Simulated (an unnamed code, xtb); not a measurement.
PBE against B3LYP (VWN5) for H6O3Si2 (SMILES O[Si](O)(O)[SiH3]), multiplicity 1. Each level is taken at its own relaxed geometries (xtb for GFN2-xTB; the unnamed code for the rest; where no basis is named, def2-TZVP; DFT functionals carry a dispersion term only where D3 is named).

The structure compared is the lowest at B3LYP (VWN5) among those that both levels reach and that pass the checks made (modes over 15 cm⁻¹, clear bonding, no singlet with degenerate open orbitals and, where defined, T1 under 0.022 for singlets or 0.03 for open shells and <S²> within 0.1 of the pure value). Its geometry at B3LYP (VWN5):

```xyz
11

O     -0.5050    -0.8530     1.6473
Si    -0.5485    -0.2006     0.1416
O     -1.2262    -1.2919    -0.8862
O     -1.5297     1.1257     0.0284
Si     1.6828     0.3081    -0.3780
H     -1.2794    -1.3320     1.9603
H     -1.7816    -0.9465    -1.5909
H     -1.3345     1.8922     0.5740
H      2.2000     1.3643     0.5305
H      2.5521    -0.8870    -0.2579
H      1.7701     0.8209    -1.7690
```
Charge 0, spin multiplicity 1.

```tsv
quantity	GFN2-xTB	PBE	B3LYP (VWN5)	PBE − B3LYP (VWN5)
O[Si](O)(O)[SiH3] (Cs) above O[Si](O)(O)[SiH3] (C1) [another conformation, H–O–Si–Si torsions 61/180° against 59/99/165°] (kcal/mol)	-	0.9	1.1	-0.2
lost Si–H; formed O–H (bonds: 4 H–O, 2 H–Si, 3 O–Si, 1 Si–Si) (C1) above O[Si](O)(O)[SiH3] (C1) (kcal/mol)	-	54.2	61.7	-7.6
mean O–H bond (Å)	0.953	0.971	0.962	+0.009
mean O–Si bond (Å)	1.633	1.659	1.647	+0.012
mean Si–H bond (Å)	1.469	1.497	1.485	+0.013
mean Si–Si bond (Å)	2.284	2.349	2.347	+0.002
highest mode (cm⁻¹)	3710	3760	3864	-104
harmonic zero-point energy (kcal/mol)	40.71	41.21	42.41	-1.20
```

A dash: that level gave no like point that passes the checks.

Energy differences are electronic, without zero-point terms. The ab initio and DFT runs are restricted. Only some starts were tried; other isomers or loose complexes may lie lower. Modes are matched by rank, not by symmetry. 

B3LYP (VWN5) is itself an approximate functional, so these are differences between two approximations. Differences are taken before rounding.
Bonds are judged by distance (1.2 times the sum of covalent radii, 1.32 for bridging hydrogen, 1.5 where pieces are held stiffly; atoms across a flat four-ring of two O, N, S or halogen bridges, and doubly bridged s-block atoms, are not joined).
